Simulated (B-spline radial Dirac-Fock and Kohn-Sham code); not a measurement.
## Auger decay of the K hole in Fm⁺

System: fermium as Fm⁺, configuration [Rn] 5f12 7s1.

These are calculated numbers from a radial finite-basis atomic code; the model is one-electron (LDA, Dirac) transition rates at Dirac-Fock energies. Kinetic energies are configuration averages from the vacuum level; the two-hole energies are estimated from single-hole states. The rates lack the Breit term, which in heavy atoms raises K-L1L1 and K-L1L2.

```tsv
transition	kinetic energy (eV)	width (meV)	share (%)
K-L1L1	86377.9	269	11.1
K-L1L2	87321.1	457	18.9
K-L2L2	88144.1	23.3	1.0
K-L1L3	93152.3	188	7.8
K-L2L3	94022.1	396	16.4
K-L3L3	99841.0	110	4.6
K-L1M1	106974.0	112	4.6
K-L1M2	107380.8	109	4.5
K-L2M1	107901.9	76.2	3.2
K-L1M3	108777.1	48.3	2.0
K-L2M3	109711.4	86.3	3.6
K-L1N1	112307.3	30.6	1.3
K-L1N2	112502.1	29.8	1.2
K-L1N3	112886.5	13.4	0.6
K-L2N1	113246.9	19.7	0.8
K-L3M1	113685.8	29.7	1.2
K-L2N3	113827.6	22.9	0.9
K-L3M2	114099.4	71.1	2.9
K-L3M3	115499.2	48.3	2.0
K-L3M4	116135.1	12.5	0.5
K-L3N2	119220.3	18.3	0.8
K-L3N3	119605.5	12.9	0.5
K-M1M2	127817.5	18.4	0.8
K-M2M3	129612.3	15.8	0.7
```

The listed channels hold 92 % of the non-radiative rate. Summed by principal shells, of 2.42 eV in all: KLL 59.7 %, KLM 26.1 %, KLN 7.0 %, KMM 2.7 %, KLO 1.9 %, KMN 1.5 %.
